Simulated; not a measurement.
Isolated molecules relaxed with PBE0-D4/def2-TZVP; ΔE leaves out vibrations. CCSD(T)/CBS is the MP2 limit (def2-TZVPP, def2-QZVPP) plus CCSD(T) − MP2 in def2-TZVPP, frozen cores. This one scheme is used for every species. Double bonds are as drawn, so ΔE can hold a change between cis and trans. DFT in def2-TZVPP. B3LYP here is the variant with VWN-RPA as its local correlation; programs differ in this. One conformer a species, not always the lowest.

Reaction (formal exchange of groups at a B–B bond): `CB([SiH3])BS` + `C/C(Cl)=C/F` → `F/C=C(\Cl)BS` + `CB(C)[SiH3]`

```json
{"level": "r2SCAN-D4", "ΔE (eV)": "-0.74"}
{"level": "B3LYP", "ΔE (eV)": "-0.72"}
{"level": "HF/def2-TZVPP", "ΔE (eV)": "-0.72"}
{"level": "MP2/def2-QZVPP", "ΔE (eV)": "-0.80"}
```

(1) What does CCSD(T)/CBS give? (Best estimate.)

Largest T1 diagnostic among the species: 0.014.

Results:

(1) The program gave: -0.73 eV. The listed levels differ from it by -0.01, 0.01, 0.01, -0.07 eV.

CCSD(T)/CBS has its own doubt, a few kJ/mol and more with outer-core shells, so smaller differences from it don't rank the levels.

Wall-clock times of runs on species here: CCSD(T)/def2-TZVPP single point (4 runs), 7 s to 3.4 min each. They ran on 2 to 4 threads of various AMD EPYC and Arm Neoverse processors, plus one NVIDIA H100 GPU for one of the runs. Shared hosts and GPUs; development build.
